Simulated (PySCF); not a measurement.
H4Cl2Ga2, singlet, at a GFN2-xTB geometry (such geometries of metal compounds can be far from the true shape); DF-BLYP/def2-SVPD in PySCF.

Here is a job for PySCF.
```python
from pyscf import gto, scf, dft

mol = gto.Mole()
mol.atom = '''
    Ga    1.628237   -0.000363   -0.006191
    Ga   -1.628237    0.000363    0.006191
    Cl    0.000328    1.601139   -0.007613
    H     2.365932    0.005961    1.355744
    H     2.355551   -0.007014   -1.373697
    Cl   -0.000328   -1.601139    0.007613
    H    -2.355551    0.007014    1.373697
    H    -2.365932   -0.005961   -1.355744
'''
mol.basis = 'def2-svpd'
mol.charge = 0
mol.spin = 0
mol.verbose = 5
mol.build()

mf = dft.RKS(mol)
mf.xc = 'blyp'
mf = mf.density_fit(auxbasis='def2-universal-jkfit')
mf.kernel()
```

Q: Predict the main parts of the log of this PySCF run.

A: 
```
PySCF version 2.14.0

[INPUT] verbose = 5
[INPUT] max_memory = 4000
[INPUT] num. atoms = 8
[INPUT] num. electrons = 100
[INPUT] charge = 0
[INPUT] spin (= nelec alpha-beta = 2S) = 0
[INPUT] symmetry False subgroup None
[INPUT] Mole.unit = angstrom
[INPUT] Symbol           X                Y                Z      unit          X                Y                Z       unit  Magmom
[...]
[INPUT] ---------------- BASIS SET ----------------
[INPUT] l, kappa, [nprim/nctr], expnt,             c_1 c_2 ...
[INPUT] Ga
[...]
                                13189.496402      0.010938894097
                                3000.9482141      0.054308200127
                                847.38425966      0.18951055983
                                276.00980642      0.38615185918
                                95.216672071      0.30051082719
[...]
                                21.827051433      0.64831322918
                                9.0026963761      0.44358383594
[...]
                                2.6707724878      0.72946861516
                                1.125283417       0.46214976951
[...]
                                275.38062789      0.068456273343
                                87.37507307       0.26922293888
                                31.59725467       0.53507897882
                                11.824122798      0.3527906276
[...]
                                2.519985324       0.56871947608
                                1.0169726306      0.27717694939
[...]
                                18.504656747      0.15099463976
                                6.3179620632      0.37485328545
                                2.1641389426      0.47510606851
[...]
[INPUT] H
[...]
                                1.9622572         0.13796524
                                0.44453796        0.47831935
[...]
[INPUT] Cl
[...]
                                1571.7365221      0.014754727977
                                357.12065523      0.066679112875
                                100.25185935      0.17228924084
                                30.812727554      0.158837861
[...]
                                5.7045760975      0.60841752753
                                2.3508376809      0.54352153355
[...]
                                72.102015515      -0.063563355471
                                22.532680262      -0.24016428276
                                7.8991765444      -0.47798866557
                                2.8767268321      -0.38515850005
[...]
nuclear repulsion = 773.893584202541
number of shells = 66
number of NR pGTOs = 290
number of NR cGTOs = 162
basis = def2-svpd
ecp = {}

******** <class 'pyscf.df.df_jk.DFRKS'> ********
method = DFRKS
initial guess = minao
damping factor = 0
level_shift factor = 0
DIIS = <class 'pyscf.scf.diis.CDIIS'>
diis_start_cycle = 1
diis_space = 8
diis_damp = 0
SCF conv_tol = 1e-09
SCF conv_tol_grad = None
SCF max_cycles = 50
direct_scf = False
XC library pyscf.dft.libxc version 7.1.2
    S. Lehtola, C. Steigemann, M. J. T. Oliveira, and M. A. L. Marques,  SoftwareX 7, 1–5 (2018)
XC functionals = blyp
    A. D. Becke,  Phys. Rev. A 38, 3098 (1988)
    C. Lee, W. Yang, and R. G. Parr,  Phys. Rev. B 37, 785 (1988)
    B. Miehlich, A. Savin, H. Stoll, and H. Preuss,  Chem. Phys. Lett. 157, 200 (1989)
radial grids:
    Treutler-Ahlrichs [JCP 102, 346 (1995); DOI:10.1063/1.469408] (M4) radial grids

becke partition: Becke, JCP 88, 2547 (1988); DOI:10.1063/1.454033
pruning grids: <function nwchem_prune>
grids dens level: 3
symmetrized grids: False
atomic radii adjust function: <function treutler_atomic_radii_adjust>
small_rho_cutoff = 0
Set gradient conv threshold to 3.16228e-05
Initial guess from minao.
atom Ga rad-grids = 90, ang-grids = [ 50  50  50  50  50  50  50  50  50  50  50  50  50  50  50  50  50  50
  50  50  50  50  50  50  50  50  50  50  86  86  86  86  86  86  86  86
  86  86  86  86  86  86  86 350 350 350 350 350 350 350 350 350 350 350
 434 434 434 434 434 434 434 434 434 434 434 434 434 434 434 434 434 434
 434 434 434 350 350 350 350 350 350 350 350 350 350 350 350 350 350 350]
atom Cl rad-grids = 80, ang-grids = [ 50  50  50  50  50  50  50  50  50  50  50  50  50  50  50  50  50  50
  50  50  50  50  50  50  86  86  86  86  86  86  86  86  86  86  86  86
  86 350 350 350 350 350 350 350 350 350 434 434 434 434 434 434 434 434
 434 434 434 434 434 434 434 434 434 434 350 350 350 350 350 350 350 350
 350 350 350 350 350 350 350 350]
atom H rad-grids = 50, ang-grids = [ 50  50  50  50  50  50  50  50  50  50  50  50  50  50  50  86  86  86
  86 266 266 266 266 266 302 302 302 302 302 302 302 302 302 302 302 302
 302 266 266 266 266 266 266 266 266 266 266 266 266 266]
tot_boxes 2912, boxes in each direction [14 12 11]
Padding 0 grids
tot grids = 118800
nelec by numeric integration = 99.97437485032461
num shells = 220, num cGTOs = 860
E1 = -8188.230210806467  E2 = 2643.2095994180813  Ecoul = 2851.651709129055  Exc = -208.4421097109733
init E= -4771.12702718584
cond(S) = 10749.46599260513
[...]
  mo_energy =
[-3.70850393e+02 -3.70850379e+02 -1.00756447e+02 -1.00756417e+02
 -4.51711039e+01 -4.51710858e+01 -4.00338257e+01 -4.00338178e+01
 -4.00337748e+01 -4.00337310e+01 -4.00336090e+01 -4.00335833e+01
 -9.24870330e+00 -9.24868499e+00 -7.07790791e+00 -7.07788888e+00
 -7.07787336e+00 -7.07787182e+00 -7.07662821e+00 -7.07660622e+00
 -5.16209607e+00 -5.16208893e+00 -3.49712211e+00 -3.49712098e+00
 -3.49621554e+00 -3.49620578e+00 -3.49490773e+00 -3.49489943e+00
 -8.21584584e-01 -8.05884837e-01 -6.55099529e-01 -6.54899854e-01
 -6.53612748e-01 -6.52584673e-01 -6.50507565e-01 -6.47847414e-01
 -6.46002310e-01 -6.45431875e-01 -6.44163656e-01 -6.40357911e-01
 -4.68016996e-01 -4.51945033e-01 -3.85418148e-01 -3.76512077e-01
 -3.66036126e-01 -3.46049840e-01 -3.45770277e-01 -3.30493775e-01
 -3.10676205e-01 -2.90944891e-01 -6.70459809e-02 -5.00416345e-02
 -3.61489668e-02 -2.36238536e-02 -1.40793982e-02  5.12534856e-03
[...]
cycle= 8 E= -4771.9501080662  delta_E= -3.77e-08  |g|= 5.61e-05  |ddm|= 0.000705
[...]
  mo_energy =
[-3.71052102e+02 -3.71052089e+02 -1.00743306e+02 -1.00743276e+02
 -4.53669218e+01 -4.53669038e+01 -4.02340496e+01 -4.02340247e+01
 -4.02329243e+01 -4.02328818e+01 -4.02309481e+01 -4.02309404e+01
 -9.20771337e+00 -9.20769658e+00 -7.04157260e+00 -7.04155528e+00
 -7.04041066e+00 -7.04040865e+00 -7.03618467e+00 -7.03616497e+00
 -5.28629311e+00 -5.28629269e+00 -3.62149126e+00 -3.62149074e+00
 -3.61836628e+00 -3.61836062e+00 -3.61171650e+00 -3.61171630e+00
 -7.95980127e-01 -7.93552944e-01 -7.60789406e-01 -7.59697396e-01
 -7.58843328e-01 -7.54759162e-01 -7.53797695e-01 -7.52365193e-01
 -7.52108534e-01 -7.51812788e-01 -7.44403210e-01 -7.27907004e-01
 -4.55526233e-01 -4.35726416e-01 -3.66017385e-01 -3.44206221e-01
 -3.41326700e-01 -3.18954592e-01 -3.09185864e-01 -3.03044081e-01
 -2.78018408e-01 -2.54870709e-01 -6.12618947e-02 -4.77185720e-02
 -2.51458517e-02 -1.26237889e-02 -3.72960004e-03  1.70852853e-02
  2.86720177e-02  3.97732225e-02  4.20830901e-02  5.44524651e-02
  6.10695536e-02  6.29659750e-02  7.12093082e-02  7.44251616e-02
  7.47938248e-02  8.18483355e-02  8.71153682e-02  9.31859572e-02
  1.09289684e-01  1.14521549e-01  1.34048187e-01  1.38104035e-01
  1.42881809e-01  1.43984700e-01  1.69423095e-01  1.71498417e-01
  1.75567949e-01  1.90942869e-01  1.97695784e-01  2.02368496e-01
  2.08743729e-01  2.17517590e-01  2.22548671e-01  2.38130672e-01
  2.39642352e-01  2.62269085e-01  2.68408781e-01  2.81423054e-01
  2.83412473e-01  2.99815407e-01  2.99860076e-01  3.02058285e-01
  3.11647730e-01  3.16983933e-01  3.17686598e-01  3.23377219e-01
  3.58775508e-01  3.61372291e-01  3.69311290e-01  4.15017855e-01
  4.16926936e-01  4.37823075e-01  4.75730943e-01  4.80378840e-01
  5.10695164e-01  5.12315108e-01  5.15805801e-01  5.16895650e-01
  5.92440968e-01  5.92941530e-01  5.97327767e-01  6.07121766e-01
  6.23302843e-01  6.29928950e-01  6.33538542e-01  6.52237723e-01
  6.57445735e-01  6.62550896e-01  8.07837158e-01  8.47707670e-01
  8.62825466e-01  8.66380779e-01  9.23725074e-01  9.26791406e-01
  9.38314502e-01  9.44084968e-01  9.45720323e-01  9.47374816e-01
  9.71118132e-01  9.91007819e-01  9.97574376e-01  1.02004168e+00
  1.02425460e+00  1.03327311e+00  1.13295818e+00  1.14264373e+00
  1.30121061e+00  1.33763120e+00  1.34529004e+00  1.44868468e+00
  1.65209176e+00  1.66373524e+00  1.66917826e+00  1.69185984e+00
  1.71381140e+00  1.72567003e+00  1.73109623e+00  1.73877859e+00
  1.83823016e+00  1.84445452e+00  1.85401191e+00  1.85798197e+00
  2.10477270e+00  2.12303904e+00  2.12634893e+00  2.12883855e+00
  2.17031513e+00  2.26412185e+00  2.35886135e+00  2.36445857e+00
  2.44031307e+00  2.47213664e+00]
nelec by numeric integration = 99.99999947850787
E1 = -8182.4381607323085  E2 = 2636.594468462665  Ecoul = 2844.7765828440074  Exc = -208.1821143813421
cycle= 9 E= -4771.9501080671  delta_E= -9.06e-10  |g|= 1.84e-06  |ddm|= 0.000125
[...]
  mo_energy =
[-3.71052101e+02 -3.71052088e+02 -1.00743306e+02 -1.00743276e+02
 -4.53669210e+01 -4.53669030e+01 -4.02340489e+01 -4.02340239e+01
 -4.02329235e+01 -4.02328810e+01 -4.02309473e+01 -4.02309396e+01
 -9.20771377e+00 -9.20769697e+00 -7.04157299e+00 -7.04155567e+00
 -7.04041103e+00 -7.04040902e+00 -7.03618504e+00 -7.03616534e+00
 -5.28629232e+00 -5.28629190e+00 -3.62149047e+00 -3.62148994e+00
 -3.61836546e+00 -3.61835980e+00 -3.61171573e+00 -3.61171553e+00
 -7.95980137e-01 -7.93552682e-01 -7.60788605e-01 -7.59696595e-01
 -7.58842541e-01 -7.54758376e-01 -7.53796907e-01 -7.52364428e-01
 -7.52107767e-01 -7.51812008e-01 -7.44402607e-01 -7.27906695e-01
 -4.55525956e-01 -4.35726300e-01 -3.66017447e-01 -3.44206289e-01
 -3.41326408e-01 -3.18954776e-01 -3.09186112e-01 -3.03043895e-01
 -2.78018090e-01 -2.54870548e-01 -6.12615917e-02 -4.77183746e-02
 -2.51457014e-02 -1.26236660e-02 -3.72933562e-03  1.70853999e-02
  2.86723105e-02  3.97733049e-02  4.20832218e-02  5.44524179e-02
  6.10695295e-02  6.29661370e-02  7.12093714e-02  7.44251356e-02
  7.47939271e-02  8.18483535e-02  8.71154414e-02  9.31860505e-02
  1.09289835e-01  1.14521652e-01  1.34048123e-01  1.38104092e-01
  1.42881809e-01  1.43984837e-01  1.69423176e-01  1.71498508e-01
  1.75568120e-01  1.90942953e-01  1.97695899e-01  2.02368596e-01
  2.08743869e-01  2.17517615e-01  2.22548786e-01  2.38130829e-01
  2.39642393e-01  2.62269036e-01  2.68408883e-01  2.81423084e-01
  2.83412454e-01  2.99815536e-01  2.99860015e-01  3.02058271e-01
  3.11647824e-01  3.16984038e-01  3.17686753e-01  3.23377372e-01
  3.58775595e-01  3.61372405e-01  3.69311376e-01  4.15018118e-01
  4.16926980e-01  4.37823220e-01  4.75731176e-01  4.80379118e-01
  5.10695316e-01  5.12315376e-01  5.15805989e-01  5.16896007e-01
  5.92441175e-01  5.92941817e-01  5.97327931e-01  6.07121980e-01
  6.23303150e-01  6.29929239e-01  6.33538932e-01  6.52237981e-01
  6.57445993e-01  6.62551153e-01  8.07836959e-01  8.47707553e-01
  8.62825527e-01  8.66380954e-01  9.23724857e-01  9.26791175e-01
  9.38314311e-01  9.44084812e-01  9.45720232e-01  9.47374902e-01
  9.71118046e-01  9.91007729e-01  9.97574216e-01  1.02004152e+00
  1.02425447e+00  1.03327329e+00  1.13295809e+00  1.14264378e+00
  1.30121059e+00  1.33763116e+00  1.34528997e+00  1.44868468e+00
  1.65209201e+00  1.66373550e+00  1.66917851e+00  1.69186014e+00
  1.71381173e+00  1.72567027e+00  1.73109658e+00  1.73877883e+00
  1.83823050e+00  1.84445492e+00  1.85401225e+00  1.85798235e+00
  2.10477342e+00  2.12303976e+00  2.12634954e+00  2.12883925e+00
  2.17031574e+00  2.26412245e+00  2.35886185e+00  2.36445914e+00
  2.44031362e+00  2.47213720e+00]
nelec by numeric integration = 99.99999947852419
E1 = -8182.438126327561  E2 = 2636.5944340579085  Ecoul = 2844.7765490404713  Exc = -208.18211498256272
Extra cycle  E= -4771.95010806711  delta_E= -9.09e-12  |g|= 2.53e-06  |ddm|= 8.06e-06
converged SCF energy = -4771.95010806711
```
